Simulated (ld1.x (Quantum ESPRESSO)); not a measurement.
## Scattering properties, ultrasoft potential for Cr

Cr, ultrasoft, made with ld1.x (Quantum ESPRESSO) 7.5 (PBEsol, fully relativistic). Core [Ne] 3s2, reference 3p6 3d4 4s2 4p0. Waves: 4s (bound): rcut 2.65, rcutus 3.20 bohr; 4s channel at 0.05 Ry: rcut 2.65, rcutus 3.20 bohr; 3p (bound): rcut 1.30, rcutus 1.45 bohr; 4p (bound, empty): rcut 1.30, rcutus 1.45 bohr; 3d (bound): rcut 1.70, rcutus 2.15 bohr; 3d channel at -0.05 Ry: rcut 1.70, rcutus 2.15 bohr. Local part: all-electron potential smoothed inside 1.70 bohr (lloc = -1). Core correction: Bessel-smoothed model core inside 1.15 bohr. Augmentation charge: built from norm-conserving waves at rcut, not smoothed further.

Open shells are filled in proportion to 2j + 1 (rel_dist='average').

The phase is arctan(r·u′/u) with u = r·R(r), unwrapped; energies in Ry, scanned from -6 to 5 Ry. A pole is an energy at which the radial function vanishes at the test radius. The pseudo phase is shifted by a multiple of π to meet the all-electron one at the reference energy, and phase errors are pseudo minus all-electron; the curves can meet again beyond the range given. Levels narrower than the energy grid can be missing from the lists of poles. n/a: not evaluated, since a narrow level or a reset projector energy made the automatic matching unsafe.

| channel | radius (bohr) | reference energy (Ry) | poles, all-electron | poles, pseudo | unbroken range about the reference energy with phases within 0.05 rad | phase error 1 Ry above the reference energy (rad) |
| --- | --- | --- | --- | --- | --- | --- |
| s | 3.50 | -0.36 | 0.31, 4.49 | -1.76, 0.31, 4.32 | -1.7 to 1.9 | +0.000 |
| p1/2 | 3.50 | -0.10 | 0.94 | 1.35 | n/a | n/a |
| p3/2 | 3.50 | -0.10 | 0.96 | 1.36 | not even at the reference energy | +0.100 |
| d3/2 | 3.50 | -0.45 | -0.40, 2.13 | -0.40, 2.13 | below 3.6 | -0.001 |
| d5/2 | 3.50 | -0.44 | -0.39, 2.13 | -0.39, 2.14 | below 3.6 | -0.001 |

A Bessel basis up to 400 Ry misses an occupied level by 0.78 Ry, so cutoffs were not judged. Note: ghost state, extra bound levels that the all-electron valence spectrum of the same l lacks: s at -24.0 eV (other channels not judged).

Phases in the s channel:

| E (Ry) | all-electron | pseudo |
| --- | --- | --- |
| -6.00 | 1.449 | 4.590 |
| -5.48 | 1.443 | 4.584 |
| -4.96 | 1.435 | 4.576 |
| -4.44 | 1.426 | 4.567 |
| -3.92 | 1.415 | 4.556 |
| -3.40 | 1.402 | 4.542 |
| -2.88 | 1.383 | 4.524 |
| -2.36 | 1.357 | 4.496 |
| -1.84 | 1.314 | 4.444 |
| -1.32 | 1.228 | 1.230 |
| -0.80 | 0.930 | 0.930 |
| -0.28 | -1.040 | -1.040 |
| 0.24 | -1.547 | -1.547 |
| 0.76 | -1.692 | -1.692 |
| 1.28 | -1.836 | -1.833 |
| 1.80 | -2.214 | -2.188 |
| 2.32 | -3.862 | -3.802 |
| 2.84 | -4.446 | -4.438 |
| 3.36 | -4.590 | -4.592 |
| 3.88 | -4.660 | -4.667 |
| 4.40 | -4.705 | -4.720 |
| 4.92 | -4.743 | -4.771 |

Time and hardware: the calculation behind this took 2.6 s (wall time) on one thread (processor not recorded).
